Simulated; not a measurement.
An input meant for C₉H₂₄Si₉, a nanocrystal cut from wurtzite SiC (hydrogen-capped) (charge 0, triplet; atoms displaced at random, 0.08 Å in each coordinate).

```yaml
crystal:
  periodic: [false, false, false]
  atoms:
    - {symbol: Si, position_ang: [0.004535, -3.601003, -0.766465]}
    - {symbol: C, position_ang: [-0.046343, -3.681041, 0.904395]}
    - {symbol: C, position_ang: [0.031174, -1.893443, -1.589672]}
    - {symbol: Si, position_ang: [-1.410490, -0.820207, -0.959720]}
    - {symbol: Si, position_ang: [0.000785, -1.723639, 1.700606]}
    - {symbol: C, position_ang: [-1.579012, -0.889545, 1.004295]}
    - {symbol: C, position_ang: [-1.573822, 0.840310, -1.767879]}
    - {symbol: Si, position_ang: [-3.030572, 1.679480, -0.984002]}
    - {symbol: Si, position_ang: [-1.525296, 0.782699, 1.512292]}
    - {symbol: C, position_ang: [-2.918180, 1.695149, 0.966607]}
    - {symbol: Si, position_ang: [1.483730, -0.894481, -0.947749]}
    - {symbol: C, position_ang: [1.588541, -1.018981, 0.868482]}
    - {symbol: C, position_ang: [1.433108, 0.923226, -1.702368]}
    - {symbol: Si, position_ang: [-0.123607, 1.732874, -0.981574]}
    - {symbol: Si, position_ang: [1.663564, 0.868360, 1.684362]}
    - {symbol: C, position_ang: [0.125467, 1.681206, 0.996766]}
    - {symbol: Si, position_ang: [3.193220, 1.793560, -0.993178]}
    - {symbol: C, position_ang: [3.118988, 1.769480, 0.998774]}
    - {symbol: H, position_ang: [-1.121943, -4.345851, -1.489019]}
    - {symbol: H, position_ang: [1.334540, -4.340959, -1.504340]}
    - {symbol: H, position_ang: [-0.880569, -4.086101, 1.342866]}
    - {symbol: H, position_ang: [0.906620, -4.213478, 1.371578]}
    - {symbol: H, position_ang: [-0.020821, -1.776443, -2.823075]}
    - {symbol: H, position_ang: [-2.812439, -1.656234, -1.449600]}
    - {symbol: H, position_ang: [0.044375, -1.844610, 3.053983]}
    - {symbol: H, position_ang: [-2.417721, -1.201122, 1.466199]}
    - {symbol: H, position_ang: [-1.662591, 1.046098, -2.809696]}
    - {symbol: H, position_ang: [-4.373304, 1.082037, -1.526909]}
    - {symbol: H, position_ang: [-3.123207, 3.186441, -1.671971]}
    - {symbol: H, position_ang: [-1.500057, 0.949041, 3.133320]}
    - {symbol: H, position_ang: [-3.959139, 1.265680, 1.346185]}
    - {symbol: H, position_ang: [-3.210750, 2.725436, 1.297947]}
    - {symbol: H, position_ang: [2.840127, -1.611201, -1.163270]}
    - {symbol: H, position_ang: [2.536450, -1.328644, 1.370449]}
    - {symbol: H, position_ang: [1.620731, 0.869153, -2.688587]}
    - {symbol: H, position_ang: [-0.152069, 3.097789, -1.569369]}
    - {symbol: H, position_ang: [1.538280, 0.868136, 3.146927]}
    - {symbol: H, position_ang: [-0.002455, 2.941590, 1.269981]}
    - {symbol: H, position_ang: [4.496934, 1.034849, -1.464220]}
    - {symbol: H, position_ang: [3.136509, 3.118847, -1.490254]}
    - {symbol: H, position_ang: [3.794181, 1.186662, 1.418780]}
    - {symbol: H, position_ang: [3.248772, 2.762383, 1.383095]}
basis:
  gaussian: {orbitals: def2-mTZVPP, fitting: {mean_field: def2-universal-jkfit}}
magnetization: {spin_polarized: true, initial_magnetization: 2}
hamiltonian: {xc: {name: M06-2X}}
scf: {omitted_lower_state_checks: [starts]}
```

```sh
$ dft run in.yaml --threads 2 --pin off --events-out ev --progress --plain --max-ram 32768MiB --backend cuda --devices 0, --max-vram 18GiB
```

It prints (some lines left out):

```
Error: YAML parse error: error: line 49 column 19: hamiltonian.xc: no functional is named "M06-2X"; the names, which are not case-sensitive, are SVWN5, SPW92, PBE, PBE0, PBEsol, revPBE, revPBE0, RPBE, rPW86-PBE, HSE06, wPBEh, LC-wPBE, HISS, HF, BLYP, B3LYP, B3LYP5, BHLYP, CAM-B3LYP, r2SCAN, r2SCANh, r2SCAN0, r2SCAN50, B97, wB97, wB97X, wB97X-V, B97M-V, wB97M-V, B2PLYP, B2GP-PLYP, PBE0-DH, PBE-QIDH
47 |   gaussian: {orbitals: def2-mTZVPP, fitting: {mean_field: def2-universal-jkfit}}
48 | magnetization: {spin_polarized: true, initial_magnetization: 2}
49 | hamiltonian: {xc: {name: M06-2X}}
50 | scf: {omitted_lower_state_checks: [starts]}
```

In this input the method's name isn't one that the program takes here. The program refused the input.

The run behind this (42 atoms in its input) lasted 0.05 s of wall time on one NVIDIA H100 GPU, with 2 threads of AMD EPYC 7R13. The host and GPU were shared, and the program was a development build.
